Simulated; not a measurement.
Q: Ra, 88 electrons, occupied as [Hg] 6p5 7s2 7p1 (not the ground configuration). Method: scalar-relativistic Kohn-Sham, PBE, spin-polarised, spherical densities, point nucleus; open shells are filled with parallel spins first (spin-orbit coupling, left out, can overturn this in heavy ions); computed with a radial shooting solver on a logarithmic mesh with Libxc functionals. Some entries of the table are withheld. Estimate them.

orbital,occ.,eigenvalue (hartree),<r^2> (bohr^2)
1s up,1,-3831.107,0.0002957
1s down,1,-3831.106,0.0002957
2s up,1,-704.2261,0.004446
2s down,1,-704.2255,0.004446
2p up,3,-593.0894,0.003896
2p down,3,-593.0884,0.003896
3s up,1,-174.8378,0.02850
3s down,1,-174.8370,0.02850
3p up,3,-143.6322,0.03012
3p down,3,-143.6313,0.03012
3d up,5,-114.7766,0.02502
3d down,5,-114.7757,0.02502
4s up,1,-43.04777,0.1333
4s down,1,-43.04646,0.1333
4p up,3,-32.84255,0.1543
4p down,3,-32.84117,0.1543
4d up,5,-21.96838,0.1700
4d down,5,-21.96685,0.1700
4f up,7,-10.21575,0.1772
4f down,7,-10.21408,0.1772
5s up,1,-9.10974,0.5978
5s down,1,-9.10619,0.5978
5p up,3,-6.06478,0.7650
5p down,3,-6.06137,0.7645
5d up,5,-2.74077,1.127
5d down,5,-2.73481,1.123
6s up,1,-1.46773,(1)
6s down,1,-1.44173,(2)
6p up,3,-0.76951,4.649
6p down,2,-0.74144,4.683
7s up,1,-0.18693,20.67
7s down,1,-0.16964,20.47
7p up,1,-0.07809,(3)
7p down,0,-0.05901,(4)

A: 
(1) 6s up <r^2> (bohr^2): 3.058
(2) 6s down <r^2> (bohr^2): 3.051
(3) 7p up <r^2> (bohr^2): 38.06
(4) 7p down <r^2> (bohr^2): 39.08

Run time: the run behind this took 0.45 s (wall time) on one thread (processor not recorded).
